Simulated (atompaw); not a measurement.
## How hard is this Rb PAW (atompaw) potential?

* Element: Rb (Z = 37)
* Generator: atompaw 4.2.0.5
* Type: PAW
* Functional: PBE
* Relativity: scalar-relativistic
* Frozen core: [Ar] 3d10
* Valence charge: 9
* Reference configuration: 4s2 4p6 4d0 5s0 5p0 (charge +1)
* Partial waves: 4s (bound): rc 1.55 bohr; 5s (bound, empty): rc 2.65 bohr; 4p (bound): rc 2.20 bohr; 5p (bound, empty): rc 2.65 bohr; 4d (bound, empty): rc 3.00 bohr; 4d channel at 0.5 Ry: rc 3.00 bohr
* Local potential: ultrasoft scheme with l = 3 at -0.5 Ry, radius 2.05 bohr
* Core correction: smooth core density matched at 2.10 bohr
* Augmentation charge: sinc compensation charge, radius 2.40 bohr; PAW radius 3.00 bohr; waves and projectors: custom polynom gramschmidtortho

The pseudo-atom Hamiltonian at the reference potential is diagonalised in spherical Bessel functions j_l(qr) that vanish at 20 bohr, with q² up to the cutoff. All-electron valence levels (Ry): 4s -2.7658, 5s -0.4444, 4p -1.5913, 5p -0.2643, 4d -0.2749.

Problem. How do the lowest levels (Ry) of each channel move with the cutoff, and are there ghosts?

Solution.

```json
{"cutoff (Ry)": "8", "s #1": "-2.7256", "s #2": "-0.4443", "s #3": "-0.1397", "p #1": "-1.5120", "p #2": "-0.2629", "d #1": "-0.2739", "f #1": "-0.0451", "Σ f·Δε (mRy)": "556.4"}
{"cutoff (Ry)": "12", "s #1": "-2.7379", "s #2": "-0.4443", "s #3": "-0.1397", "p #1": "-1.5879", "p #2": "-0.2642", "d #1": "-0.2748", "f #1": "-0.0451", "Σ f·Δε (mRy)": "76.3"}
{"cutoff (Ry)": "18", "s #1": "-2.7596", "s #2": "-0.4444", "s #3": "-0.1397", "p #1": "-1.5909", "p #2": "-0.2643", "d #1": "-0.2749", "f #1": "-0.0451", "Σ f·Δε (mRy)": "14.7"}
{"cutoff (Ry)": "21", "s #1": "-2.7634", "s #2": "-0.4444", "s #3": "-0.1397", "p #1": "-1.5910", "p #2": "-0.2643", "d #1": "-0.2749", "f #1": "-0.0451", "Σ f·Δε (mRy)": "6.6"}
{"cutoff (Ry)": "30", "s #1": "-2.7654", "s #2": "-0.4444", "s #3": "-0.1397", "p #1": "-1.5913", "p #2": "-0.2643", "d #1": "-0.2749", "f #1": "-0.0451", "Σ f·Δε (mRy)": "0.9"}
{"cutoff (Ry)": "40", "s #1": "-2.7656", "s #2": "-0.4444", "s #3": "-0.1397", "p #1": "-1.5913", "p #2": "-0.2643", "d #1": "-0.2749", "f #1": "-0.0451", "Σ f·Δε (mRy)": "0.5"}
{"cutoff (Ry)": "400", "s #1": "-2.7658", "s #2": "-0.4444", "s #3": "-0.1397", "p #1": "-1.5913", "p #2": "-0.2643", "d #1": "-0.2749", "f #1": "-0.0451", "Σ f·Δε (mRy)": "0.0"}
```

Result: no extra level below or beside the all-electron valence levels (s, p, d, f tested); 10 mRy is reached at 21 Ry and 1 mRy at 30 Ry.

Run time: the atompaw run behind this needed 3.6 s (wall time) on one thread (processor not recorded).
